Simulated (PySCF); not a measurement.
C3H3N2, charge -1, singlet, at a GFN2-xTB geometry (a state made from the parent by changing its charge) (in this run its highest filled SCF level lies above zero, so its values depend strongly on the basis, on diffuse functions most of all). Base run: TPSS/6-31G** run with PySCF.

PySCF was given this input:
```python
from pyscf import gto, scf, dft

mol = gto.Mole()
mol.atom = '''
    C    -0.98064296   -0.44169372    0.33910862
    C    -0.78671266    0.71385808   -0.37846853
    N     0.54588291    0.89431659   -0.58365786
    C     1.07915436   -0.16618464    0.02403332
    N     0.22576324   -1.01314642    0.60084281
    H    -1.90558721   -0.89219903    0.67960034
    H    -1.51764997    1.41936128   -0.75583757
    H     2.15092169   -0.33123172    0.04790212
'''
mol.basis = '6-31g**'
mol.charge = -1
mol.verbose = 5
mol.build()

mf = dft.RKS(mol)
mf.xc = 'tpss'
mf.kernel()
```

The base run was repeated with changes; each row names its change, and settings that it needs were set with it.

| change | ΔE vs base (mEh) | fitting functions |
|---|---|---|
| base | 0.000 | - |
| auxbasis = def2-tzvp-ri | -0.204 | 425 |
| auxbasis = even-tempered beta=2.0 | -0.026 | 692 |
| auxbasis = autoaux | -0.101 | 630 |
| auxbasis = default (with mf = mf.density_fit()) | -0.159 | 419 |
| auxbasis = def2-svp-ri | -10.741 | 282 |
| auxbasis = cc-pvtz-jkfit | -0.072 | 485 |
| auxbasis = def2-universal-jfit | -0.173 | 278 |
| auxbasis = def2-universal-jkfit | -0.071 | 433 |
| auxbasis = cc-pvtz-ri | -0.362 | 495 |

A fitting set is made for a task (jfit for Coulomb, jkfit for Coulomb and exchange, ri for correlation) and for a family of orbital bases.
